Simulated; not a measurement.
An input meant for N-butyl-N-methylpyrrolidinium bromide, `CCCC[N+]1(C)CCCC1.[Br-]` (charge 0, singlet; scaled by 1.12).

```yaml
crystal:
  periodic: [false, false, false]
  atoms:
    - {symbol: C, position_ang: [4.732968, 0.550982, 0.041282]}
    - {symbol: C, position_ang: [3.372008, -0.484316, 0.116009]}
    - {symbol: C, position_ang: [1.877915, 0.364931, 0.034697]}
    - {symbol: C, position_ang: [0.576604, -0.722926, 0.181484]}
    - {symbol: N, position_ang: [-0.971888, -0.039876, 0.033164]}
    - {symbol: C, position_ang: [-1.191154, 1.176184, 1.181475]}
    - {symbol: C, position_ang: [-2.145765, -1.258231, 0.271409]}
    - {symbol: C, position_ang: [-3.580537, -0.612883, -0.403136]}
    - {symbol: C, position_ang: [-3.052803, 0.529202, -1.611127]}
    - {symbol: C, position_ang: [-1.333643, 0.519549, -1.521060]}
    - {symbol: H, position_ang: [4.749001, 1.209892, -1.014749]}
    - {symbol: H, position_ang: [5.794123, -0.091729, 0.097706]}
    - {symbol: H, position_ang: [4.736011, 1.360621, 0.985724]}
    - {symbol: H, position_ang: [3.423822, -1.319136, -0.809373]}
    - {symbol: H, position_ang: [3.394634, -1.142973, 1.173160]}
    - {symbol: H, position_ang: [1.826496, 1.012561, -1.031342]}
    - {symbol: H, position_ang: [1.847750, 1.189473, 0.965667]}
    - {symbol: H, position_ang: [0.561527, -1.257721, 1.320890]}
    - {symbol: H, position_ang: [0.633083, -1.607949, -0.689484]}
    - {symbol: H, position_ang: [-0.968711, 0.648739, 2.301223]}
    - {symbol: H, position_ang: [-2.355791, 1.585246, 1.116003]}
    - {symbol: H, position_ang: [-0.410769, 2.102152, 0.934021]}
    - {symbol: H, position_ang: [-1.739337, -2.240013, -0.368905]}
    - {symbol: H, position_ang: [-2.125907, -1.546706, 1.492537]}
    - {symbol: H, position_ang: [-4.272944, -0.057540, 0.463553]}
    - {symbol: H, position_ang: [-4.275917, -1.519505, -0.882508]}
    - {symbol: H, position_ang: [-3.420129, 0.218799, -2.753640]}
    - {symbol: H, position_ang: [-3.505929, 1.661982, -1.388030]}
    - {symbol: H, position_ang: [-0.796581, 1.620025, -1.703507]}
    - {symbol: H, position_ang: [-0.836262, -0.298538, -2.310347]}
    - {symbol: Br, position_ang: [-0.541876, -1.550297, 3.777203]}
basis:
  gaussian: {orbitals: def2-SVP}
hamiltonian: {xc: {name: HF}}
correlation: {active_space: {window: {electrons: 6, orbitals: 2}}}
accuracy: high
scf: {omitted_lower_state_checks: [starts]}
output: {forces: true}
```

```sh
$ dft run in.yaml --threads 4 --pin off --events-out ev --progress --plain --max-ram 6963MiB
```

Shortened log:

```
Functional definition: HF
6827 factors; integrals over basis functions are off by at most 1.7e-7 eV
mean field evaluation 1: about -81037.1363 eV, gradient 3.9e1 eV
mean field evaluation 2: about -81037.4175 eV, gradient 3.8e1 eV
mean field evaluation 4: about -81043.0223 eV, gradient 7.7e0 eV
mean field evaluation 8: about -81043.1930 eV, gradient 3.9e-1 eV
mean field evaluation 16: about -81043.1936 eV, gradient 2.7e-8 eV
mean field -81043.19355388 eV, -2978.2824300553 hartree, gradient 3.0e-8 eV, S^2 0.000000; 0 other end points of the search recorded, 0 dependent functions left out
reference -81043.19355388 eV, -2978.2824300553 hartree; 58, 58 occupied and 214, 214 virtual orbitals, 6827 factors
Error: 6 electrons in 2 orbitals form no window around the highest filled level of the reference
```

**Question.** Something in this input is off. What?

**Answer.** The active space doesn't fit the electrons. The run stopped with an error.

Run time: the calculation behind this (31 atoms in its input) lasted 31 s of wall time on 4 threads of Arm Neoverse V1. The host was shared, so the time is rough. The program was a development build.
